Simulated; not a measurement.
Reactions of C2H4AlF (`C=[CH][AlH][F]`).

Isolated molecules relaxed with PBE0-D4/def2-TZVP; ΔE leaves out vibrations. CBS: MP2 limit from def2 TZ/QZ plus the TZ coupled-cluster correction, frozen cores. This one scheme is used for every species. Functionals use def2-TZVPP. B3LYP here is the variant with VWN-RPA as its local correlation; programs differ in this. def2 core potentials past Kr. For Ge, Sn outer-core shells are correlated without core-valence functions, which leaves a few kJ/mol of doubt a bond. Scalar relativity is left out up to krypton. One conformer a species, not always the lowest.

```csv
reaction,B3LYP-D4 (eV),MP2/CBS(def2) (eV)
`C=[CH][AlH][F]` + `O=C=[N][SnH2][Cl]` → `O=C=[N][AlH][F]` + `C=[CH][SnH2][Cl]`,-0.78,-0.81
`C=[CH][AlH][F]` + HCl → `C=[CH][AlH][Cl]` + H–F,0.25,0.17
`C=[CH][AlH][F]` + `BNCO` → `BNCOC=C` + `[F][AlH2]`,0.60,0.70
`C=[CH][AlH][F]` + `C[CH2][Al]([OH])[SH]` → `[OH][Al]([SH])[AlH][F]` + `C=CCC`,0.21,0.29
`C=[CH][AlH][F]` + H₂S → `[F][AlH][SH]` + ethylene,-1.07,-1.12
`C=[CH][AlH][F]` + NH₃ → `C=[CH][AlH][NH2]` + H–F,1.04,1.01
`C=[CH][AlH][F]` + `C=COC(C)F` → `C=[CH][Al]([F])[F]` + `C=COCC`,-2.35,-2.55
`C=[CH][AlH][F]` + CH₄ → `C=[CH][AlH][CH3]` + H–F,2.13,2.08
`C=[CH][AlH][F]` + H₂O → `C=[CH][AlH][OH]` + H–F,0.55,0.54
`C=[CH][AlH][F]` + `N[B]([SiH3])[GeH3]` → `[F][AlH][GeH3]` + `C=CB(N)[SiH3]`,-0.30,-0.23
```

Give the CCSD(T)/CBS values in the same order. (An estimate is asked.)

Computed: -0.78, 0.20, 0.69, 0.19, -1.10, 1.01, -2.43, 2.06, 0.55, -0.25 eV.

Largest T1 diagnostic: 0.016, for `O=C=[N][AlH][F]`.

Wall-clock times of runs on species here (2 to 14 atoms): PBE0-D4/def2-TZVPP single point (28 runs), 0.15 to 12 s each on 2 to 4 threads, plus one NVIDIA H100 GPU for one of the runs; PBE0-D4/def2-TZVP vibrational analysis (25 runs), 0.8 s to 6.6 min each on 2 to 4 threads, plus one NVIDIA H100 GPU for one of the runs. They ran on various AMD EPYC, Arm Neoverse and Intel Xeon processors (where recorded). Some hosts and some GPUs were shared, and the program was a development build.
